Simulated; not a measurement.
Program: an electronic-structure code. Geometries: PBE0-D4/def2-TZVP. ΔE: electronic, gas phase. CBS: MP2 limit from def2 TZ/QZ plus the TZ coupled-cluster correction, frozen cores. This one scheme is used for every species. One conformer a species, not always the lowest.

Consider the ligand exchange at the Si–C bond: `S[SiH2]C1=CC1` + CH₃SH → `CS[SiH2]S` + `C1=CC1`.

```
        species  CCSD(T)/CBS(def2) energy (Eh)
`S[SiH2]C1=CC1`                     -804.56150
          CH₃SH                     -438.22835
    `CS[SiH2]S`                    -1126.34514
       `C1=CC1`                     -116.45901
```

(1) Work out ΔE.

Largest T1 diagnostic among the species: 0.011.

Results:

(1) ΔE = (-1126.34514) + (-116.45901) − (-804.56150) − (-438.22835) = -0.01430 Eh = -0.39 eV.

In def2-TZVPP, CCSD(T) changes the Hartree–Fock value by −0.04 eV (the triples alone add −0.01 eV) and MP2 changes it by −0.06 eV. The D4 term adds −0.04 eV with B3LYP and −0.02 eV with PBE0; it sums over pairs of atoms, weighted by their polarisabilities, and B3LYP, whose exchange is more repulsive, gets the larger term.

B3LYP here is the variant with VWN-RPA as its local correlation; programs differ in this.

Wall times of runs on species here (6 to 11 atoms): PBE0-D4/def2-TZVPP single point (4 runs), 0.3 to 4.4 s each; CCSD(T)/def2-TZVPP single point (4 runs), 1.4 s to 4.8 min each. They ran on 2 to 4 threads of various AMD EPYC and Intel Xeon processors. The hosts were shared with other jobs. The program was a development build.
